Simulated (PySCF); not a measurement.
Al(F)(Me)2(NH3) (C2H9AlFN), SMILES N.[CH3][Al]([CH3])[F] (of its parts, which are bonded in the computed structure), neutral, multiplicity 1.

Coordinates come from a PBE0-D3(BJ)/def2-SVP optimisation. The structure was generated by enumeration; whether it is a known compound was not checked.

Level of theory: PBE/def2-TZVP in PySCF.

Isolated molecule, no solvent.

total energy: -478.47039 hartree
highest occupied level: -5.73 eV
lowest empty level: -1.00 eV
orbital gap: 4.73 eV
dipole moment: 5.26 D
quadrupole, principal values (traceless, Buckingham form, about the centre of nuclear charge): -9.12, -5.88, 15.00 D·Å
mean static polarisability: 62.2 bohr³ (9.22 Å³)
polarisability, principal values: 56.2, 62.2, 68.2 bohr³
